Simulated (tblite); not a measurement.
Compound: C₄HClF₃N (charge +1 and doublet state).
Atom-mapped SMILES: `[N:1]#[C:2][C+:3]([Cl:4])[CH:5][C:6]([F:7])([F:8])[F:9]` (hydrogens: H10 on C5)
Bond orders are those of one Lewis drawing.

Computed with GFN2-xTB (tblite), gas phase: L-BFGS steps from a force-field or distance-geometry start until the largest atomic force falls under 0.01 eV/Å.

Step 83: E = -819.1310 eV
```
atom  x, y, z in Å  |  force x, y, z in eV/Å
N1      3.1764   -0.9149    0.8096    0.052  -0.050   0.032
C2      2.2094   -0.4729    0.4062   -0.054   0.061  -0.002
C3      1.0036    0.0701   -0.1505    0.007   0.008  -0.035
Cl4     1.2686    1.2131   -1.3805   -0.007   0.012  -0.010
C5     -0.1833   -0.3387    0.3377    0.005  -0.032  -0.040
C6     -1.5095    0.2614   -0.1568    0.004   0.013   0.044
F7     -2.5091   -0.1516    0.5887   -0.004   0.009   0.002
F8     -1.4691    1.5890   -0.1514    0.002   0.000   0.004
F9     -1.7072   -0.1332   -1.4161    0.022  -0.022   0.010
H10    -0.2709   -1.1175    1.0906   -0.027   0.001  -0.004
```

Step 84: E = -819.1155 eV
```
atom  x, y, z in Å  |  force x, y, z in eV/Å
N1      3.1904   -0.8293    0.8691    0.149  -0.020   0.149
C2      2.2129   -0.4136    0.4653   -0.415  -0.025  -0.367
C3      0.9990    0.0310   -0.1805    0.303   0.154   0.040
Cl4     1.2616    1.1259   -1.4525    0.013  -0.020   0.090
C5     -0.1890   -0.3912    0.2945   -0.119   0.026   0.163
C6     -1.5088    0.2904   -0.1277    0.013  -0.217  -0.154
F7     -2.5113   -0.1191    0.6122    0.050   0.037   0.018
F8     -1.4387    1.6124   -0.1014    0.074  -0.107   0.048
F9     -1.7243   -0.0816   -1.3993   -0.022   0.033   0.047
H10    -0.2827   -1.2203    0.9978   -0.047   0.140  -0.034
```

Step 85: E = -819.1318 eV
```
atom  x, y, z in Å  |  force x, y, z in eV/Å
N1      3.1782   -0.9037    0.8179    0.023  -0.036   0.022
C2      2.2098   -0.4658    0.4128   -0.038   0.046   0.000
C3      1.0030    0.0650   -0.1546    0.018   0.013  -0.033
Cl4     1.2670    1.2027   -1.3894   -0.005   0.009  -0.004
C5     -0.1840   -0.3458    0.3321    0.004  -0.027  -0.034
C6     -1.5092    0.2649   -0.1532    0.002   0.008   0.034
F7     -2.5091   -0.1471    0.5918   -0.002   0.010   0.002
F8     -1.4645    1.5918   -0.1450    0.005  -0.010   0.004
F9     -1.7092   -0.1269   -1.4140    0.020  -0.019   0.016
H10    -0.2730   -1.1305    1.0791   -0.026   0.006  -0.006
```

**Question.** Estimate the geometry and energy of step 86. (The exact step hangs on the optimiser's Hessian estimate; all steps are aligned on step 85, rigid shifts and turns removed.)

**Answer.** E = -819.1321 eV, largest force 0.053 eV/Å
```
atom  x, y, z in Å  |  force x, y, z in eV/Å
N1      3.1790   -0.8974    0.8226    0.015  -0.030   0.021
C2      2.2098   -0.4612    0.4171   -0.037   0.037  -0.007
C3      1.0027    0.0622   -0.1572    0.025   0.018  -0.031
Cl4     1.2666    1.1963   -1.3950   -0.005   0.008   0.000
C5     -0.1844   -0.3498    0.3287    0.003  -0.022  -0.027
C6     -1.5090    0.2671   -0.1507    0.001  -0.002   0.025
F7     -2.5091   -0.1447    0.5937   -0.002   0.010   0.004
F8     -1.4622    1.5935   -0.1411    0.009  -0.012   0.005
F9     -1.7101   -0.1232   -1.4125    0.017  -0.017   0.016
H10    -0.2742   -1.1381    1.0719   -0.026   0.009  -0.006
```

The energy changes by -0.0004 eV. The first-order estimate −F·Δx gives -0.0004 eV and the mean of the old and new forces, exact on a quadratic surface, -0.0004 eV. The step makes an angle of 79° with the force vector and moves no atom by more than 0.011 Å.

What follows is the cost of the whole relaxation. The run took 0.78 s wall on one thread, Arm Neoverse V2 (aarch64), no GPU, on a shared host.
